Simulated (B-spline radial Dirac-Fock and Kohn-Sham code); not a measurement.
Fr⁶⁰⁺: scattering cross sections and density moments

System: francium as Fr⁶⁰⁺, configuration 1s2 2s2 2p6 3s2 3p6 3d9.

Calculated with a radial atomic solver, using Dirac-Fock orbitals of the configuration average with a finite nucleus.

```
Sum of ⟨r⟩                          : 3.024 bohr
Sum of ⟨r²⟩                         : 0.4725 bohr²
Sum of ⟨1/r⟩                        : 571.49 per bohr
Langevin diamagnetic susceptibility : -0.374 × 10⁻⁶ cm³/mol
Lamb shielding (α²/3)Σ⟨1/r⟩         : 10140 ppm
```

Coherent scattering is the Thomson cross section weighted by f₀², without anomalous dispersion; incoherent scattering is Klein-Nishina weighted by S. The Lamb formula is the non-relativistic shielding expression. Electron correlation is left out. A dash stands where the photon energy is too low for the impulse approximation behind that column.

```tsv
hν (keV)	coherent (b)	incoherent (b)	incoherent per electron (b)
2	483.3	–	–
5	475.0	–	–
8.0478	459.7	–	–
10	446.9	–	–
20	358.7	–	–
30	266.7	–	–
50	147.8	5.732	0.212
500	3.422	7.245	0.268
```

Incoherent scattering overtakes coherent scattering between 50 and 500 keV.
